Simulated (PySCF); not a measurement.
**A survey of $^{15}$N NMR shifts**

Non-relativistic, in vacuum, one conformer, one averaged value for each set of equivalent atoms. NMR shieldings at PBE0/pcSseg-1/GIAO; geometry from GFN2-xTB; PySCF 2.14.

Shieldings were converted by a linear fit to measured shifts: $^{15}$N (scatter 6.3 ppm rms vs CH3NO2, solution or neat liquid). A few per cent of atoms miss by over 2 rms, more outside the fitted compound classes.

Problem. Give the $^{15}$N shifts of `C[C@@H](F)C[C@H](F)C#N`, `CN[Si](F)([SiH3])[SiH3]`, `C=C([SiH3])/C=N/C1CC1`.

Solution. 
```json
{"compound": "C[C@@H](F)C[C@H](F)C#N", "environment": "nitrile nitrogen", "δ (ppm)": "-104.9"}
{"compound": "CN[Si](F)([SiH3])[SiH3]", "environment": "nitrogen bonded to C, Si, H", "δ (ppm)": "-349.5"}
{"compound": "C=C([SiH3])/C=N/C1CC1", "environment": "imine nitrogen", "δ (ppm)": "-25.8"}
```

Problem. Match the shifts -43.2, -90.5, -120.5, -330.4, -378.5 ppm to `C[SiH2]C/C=C\CC#N`, `CNCC([SiH3])[SiH3]`, `C=CC/N=C\C(=C)[SiH3]`, `F[SiH2]N([SiH3])C[SiH3]`, `N#Cc1cpc(Cl)cp1`.

Solution. -43.2: C=CC/N=C\C(=C)[SiH3] (imine nitrogen); -90.5: N#Cc1cpc(Cl)cp1 (nitrile nitrogen); -120.5: C[SiH2]C/C=C\CC#N (nitrile nitrogen); -330.4: CNCC([SiH3])[SiH3] (amine nitrogen); -378.5: F[SiH2]N([SiH3])C[SiH3] (nitrogen bonded to C, 2 Si).

Time and hardware: 8 timed runs behind this (PBE0/pcSseg-1 NMR shielding; inputs of 11 to 19 atoms) took 24 s to 1.8 min of wall time each (median 58 s), on one thread of various AMD EPYC, Arm Neoverse and Intel Xeon processors (where recorded). Some hosts were shared with other jobs.
